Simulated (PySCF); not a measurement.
Al(H)(F)2(SH2) (AlF₂H₃S), SMILES S.[F][AlH][F] (of its parts, which are bonded in the computed structure), neutral, multiplicity 1.

The structure is a stationary point at TPSSh-D3(BJ)/def2-SVP.

These are TPSSh-D3(BJ)/def2-SVP run with PySCF values and carry that method's errors.

Frequencies are harmonic and unscaled.

```csv
mode,ν (cm⁻¹),IR (km/mol),Raman (Å⁴/amu),depolarisation,moving atoms (share of kinetic energy)
1,92,5.2,0.3,0.75,"F 55 %, H 31 %, S 9 %"
2,121,17.3,0.3,0.75,"H 71 %, F 16 %, S 10 %"
3,153,19.7,0.1,0.46,"F 49 %, S 30 %, H 17 %"
4,246,24.2,1.0,0.36,"F 47 %, Al 36 %, S 10 %"
5,251,70.5,1.9,0.28,"Al 42 %, S 27 %, F 21 %, H 9 %"
6,423,0.5,5.5,0.59,"H 74 %, F 10 %, Al 9 %"
7,444,8.7,7.7,0.75,H 93 %
8,583,340.5,12.4,0.66,"H 87 %, Al 9 %"
9,671,91.6,12.1,0.75,"H 90 %, F 10 %"
10,758,66.2,5.4,0.05,"F 68 %, Al 30 %"
11,900,157.5,0.0,–,"Al 52 %, F 45 %"
12,1193,0.0,18.7,0.74,H 97 %
13,2019,167.3,117.8,0.13,H 96 %
14,2678,13.5,114.0,0.11,H 97 %
15,2699,14.1,72.8,0.75,H 97 %
```
